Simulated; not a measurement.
Question: Predict a relaxed structure of `CCC(Cl)CC(Cl)CC(Cl)CC(Cl)CC(Cl)CC(Cl)CC(C)Cl`, charge 0, singlet, at PBE-D4/def2-SVP.

Answer: 
```xyz
50

C     0.683    3.417    5.749
C    -0.114    3.695    4.475
C     0.691    4.384    3.377
Cl    2.093    3.291    2.866
C    -0.079    4.910    2.160
C    -0.999    4.014    1.324
Cl   -2.513    3.565    2.247
C    -0.407    2.738    0.725
C     0.762    2.980   -0.229
Cl    0.241    4.063   -1.609
C     1.433    1.695   -0.729
C     0.560    0.485   -1.066
Cl   -0.652    0.914   -2.364
C     1.422   -0.719   -1.459
C     0.706   -2.077   -1.505
Cl    1.955   -3.370   -1.125
C     0.007   -2.386   -2.826
C    -1.038   -3.504   -2.834
Cl   -2.347   -3.106   -1.606
C    -0.542   -4.928   -2.601
C    -1.592   -6.012   -2.824
C    -1.084   -7.412   -2.517
Cl   -2.174   -5.956   -4.564
H     1.100    4.352    6.179
H     1.532    2.735    5.545
H     0.043    2.948    6.522
H    -0.563    2.761    4.079
H    -0.977    4.359    4.698
H     1.225    5.253    3.815
H     0.652    5.367    1.458
H    -0.698    5.757    2.528
H    -1.376    4.635    0.488
H    -1.218    2.210    0.183
H    -0.049    2.069    1.536
H     1.545    3.569    0.283
H     2.086    1.941   -1.592
H     2.107    1.367    0.094
H    -0.067    0.213   -0.192
H     2.211   -0.793   -0.683
H     1.944   -0.520   -2.419
H    -0.028   -2.145   -0.675
H    -0.504   -1.452   -3.138
H     0.771   -2.608   -3.604
H    -1.568   -3.476   -3.807
H     0.320   -5.109   -3.279
H    -0.151   -5.029   -1.567
H    -2.495   -5.778   -2.226
H    -0.200   -7.660   -3.139
H    -1.867   -8.170   -2.706
H    -0.786   -7.476   -1.448
```
 This is one stationary point.

Single mean-field runs in def2-SVP are fitted with def2-universal-jkfit.

Run time: the PBE-D4/def2-SVP relaxation behind this (50 atoms in its input) took 81 s (wall time) on one NVIDIA H100 GPU, with 2 threads of AMD EPYC 7R13. The command was `dft run in.yaml --threads 2 --pin off --events-out ev --progress --plain --max-ram 32768MiB --backend cuda --devices 0, --max-vram 18GiB`. The host and GPU were shared with other jobs. The program was a development build.
